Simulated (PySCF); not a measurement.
Compound: C5H10NPSi.
SMILES: `C[C@@]1(C#N)C[C@@H]1[SiH2]P`

Computed with TDDFT wB97X-D/def2-SVPD, vertical, gas phase, core orbitals frozen in the response (PySCF). Isolated species at its GFN2-xTB geometry (one conformer only). Torsions of this conformer, `[CH3:1][C@@:2]1([C:3]#[N:4])[CH2:5][C@@H:6]1[SiH2:7][PH2:8]`: C5–C6–Si7–P8 -145°, H–P8–Si7–C6 177°, H–P8–Si7–C6 83°.

Each state is given a Gaussian of 0.4 eV full width at half maximum, with ε(max) = 2.175×10⁸ f / Δν̃ (Δν̃ the width in cm⁻¹). The width is an assumption, not a result. The curve ends short of the highest state used, and states not computed would add to its high-energy end.

```json
{"E (eV)": "6.04", "ε (L mol⁻¹ cm⁻¹)": "3"}
{"E (eV)": "6.08", "ε (L mol⁻¹ cm⁻¹)": "7"}
{"E (eV)": "6.12", "ε (L mol⁻¹ cm⁻¹)": "14"}
{"E (eV)": "6.15", "ε (L mol⁻¹ cm⁻¹)": "23"}
{"E (eV)": "6.19", "ε (L mol⁻¹ cm⁻¹)": "45"}
{"E (eV)": "6.23", "ε (L mol⁻¹ cm⁻¹)": "82"}
{"E (eV)": "6.26", "ε (L mol⁻¹ cm⁻¹)": "123"}
{"E (eV)": "6.30", "ε (L mol⁻¹ cm⁻¹)": "204"}
{"E (eV)": "6.34", "ε (L mol⁻¹ cm⁻¹)": "318"}
{"E (eV)": "6.38", "ε (L mol⁻¹ cm⁻¹)": "472"}
{"E (eV)": "6.41", "ε (L mol⁻¹ cm⁻¹)": "612"}
{"E (eV)": "6.45", "ε (L mol⁻¹ cm⁻¹)": "828"}
{"E (eV)": "6.49", "ε (L mol⁻¹ cm⁻¹)": "1068"}
{"E (eV)": "6.53", "ε (L mol⁻¹ cm⁻¹)": "1321"}
{"E (eV)": "6.56", "ε (L mol⁻¹ cm⁻¹)": "1514"}
{"E (eV)": "6.60", "ε (L mol⁻¹ cm⁻¹)": "1779"}
{"E (eV)": "6.64", "ε (L mol⁻¹ cm⁻¹)": "2076"}
{"E (eV)": "6.67", "ε (L mol⁻¹ cm⁻¹)": "2345"}
{"E (eV)": "6.71", "ε (L mol⁻¹ cm⁻¹)": "2820"}
{"E (eV)": "6.75", "ε (L mol⁻¹ cm⁻¹)": "3503"}
{"E (eV)": "6.79", "ε (L mol⁻¹ cm⁻¹)": "4472"}
{"E (eV)": "6.82", "ε (L mol⁻¹ cm⁻¹)": "5423"}
{"E (eV)": "6.86", "ε (L mol⁻¹ cm⁻¹)": "6999"}
{"E (eV)": "6.90", "ε (L mol⁻¹ cm⁻¹)": "8889"}
{"E (eV)": "6.94", "ε (L mol⁻¹ cm⁻¹)": "10977"}
{"E (eV)": "6.97", "ε (L mol⁻¹ cm⁻¹)": "12568"}
{"E (eV)": "7.01", "ε (L mol⁻¹ cm⁻¹)": "14548"}
{"E (eV)": "7.05", "ε (L mol⁻¹ cm⁻¹)": "16159"}
{"E (eV)": "7.08", "ε (L mol⁻¹ cm⁻¹)": "17001"}
{"E (eV)": "7.12", "ε (L mol⁻¹ cm⁻¹)": "17523"}
{"E (eV)": "7.16", "ε (L mol⁻¹ cm⁻¹)": "17308"}
{"E (eV)": "7.20", "ε (L mol⁻¹ cm⁻¹)": "16402"}
{"E (eV)": "7.23", "ε (L mol⁻¹ cm⁻¹)": "15353"}
{"E (eV)": "7.27", "ε (L mol⁻¹ cm⁻¹)": "13623"}
{"E (eV)": "7.31", "ε (L mol⁻¹ cm⁻¹)": "11728"}
{"E (eV)": "7.35", "ε (L mol⁻¹ cm⁻¹)": "9891"}
```

(1) Where are the band maxima, and which computed states make them?

(2) Coming from long wavelengths, where does ε first pass 100 L mol⁻¹ cm⁻¹?

(3) On this curve, what absorbance would a 10⁻⁵ mol/L sample give at 193 nm over a 1 cm path?

Results:

(1) 174 nm (7.13 eV), ε about 18000, made up of S2 (42%) and S3 (56%) (ε in L mol⁻¹ cm⁻¹; maxima over ε = 5, shares over 10%). The states used: S1 6.64 eV (f 0.023); S2 7.04 eV (f 0.125); S3 7.18 eV (f 0.154); S4 7.29 eV (f 0.0019); S5 7.52 eV (f 0.033); S6 7.71 eV (f 0.039); S7 7.92 eV (f 0.0098); S8 7.95 eV (f 0.027).

(2) At about 199 nm (6.24 eV), 0.40 eV below S1.

(3) 193 nm is 6.424 eV, where ε is about 680 L mol⁻¹ cm⁻¹, so A = ε c l ≈ 0.0068 (Beer–Lambert, with the gas-phase spectrum and the assumed width).

Time and hardware: the TDDFT wB97X-D/def2-SVPD run behind this (18 atoms in its input) took 3.1 min of wall time on one thread of Intel Xeon at 2.5 GHz, with a peak memory of 1.1 GiB. The host was shared, so the time is rough.
